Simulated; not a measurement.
The numbers below are computed, except where a source is named.
Species: Th41+. Configuration: [Kr] 4d10 4f3. Code: a radial shooting solver on a logarithmic mesh with Libxc functionals. Model: scalar-relativistic Kohn-Sham, BLYP, spin-polarised, spherical densities, finite nucleus; open shells are filled with parallel spins first (spin-orbit coupling, left out, can overturn this in heavy ions); Fermi nuclear charge, rms radius 5.7848 fm. Some entries of the table are withheld. Estimate them.

| orbital | occ. | eigenvalue (Ry) | <r^2> (bohr^2) |
|---|---|---|---|
| 1s down | 1 | -8204.120 | 0.0002786 |
| 1s up | 1 | -8204.119 | 0.0002786 |
| 2s up | 1 | -1623.388 | 0.004174 |
| 2s down | 1 | -1623.374 | 0.004173 |
| 2p up | 3 | -1379.902 | 0.003689 |
| 2p down | 3 | -1379.890 | 0.003688 |
| 3s up | 1 | -499.3118 | 0.02648 |
| 3s down | 1 | -498.9418 | 0.02646 |
| 3p up | 3 | -431.0834 | 0.02805 |
| 3p down | 3 | -430.6958 | 0.02802 |
| 3d up | 5 | -370.2488 | 0.02324 |
| 3d down | 5 | -369.9504 | 0.02320 |
| 4s up | 1 | (1) | 0.1123 |
| 4s down | 1 | (2) | 0.1125 |
| 4p up | 3 | -183.4071 | 0.1257 |
| 4p down | 3 | -182.9324 | 0.1260 |
| 4d up | 5 | -159.6429 | (3) |
| 4d down | 5 | -159.1674 | (4) |
| 4f up | 3 | -136.4264 | (5) |
| 4f down | 0 | -135.8595 | (6) |

Answer. 
(1) 4s up eigenvalue (Ry): -207.3308
(2) 4s down eigenvalue (Ry): -206.8188
(3) 4d up <r^2> (bohr^2): 0.1289
(4) 4d down <r^2> (bohr^2): 0.1292
(5) 4f up <r^2> (bohr^2): 0.1119
(6) 4f down <r^2> (bohr^2): 0.1123

Run time: the run behind this took 0.22 s of wall time on one thread (processor not recorded).
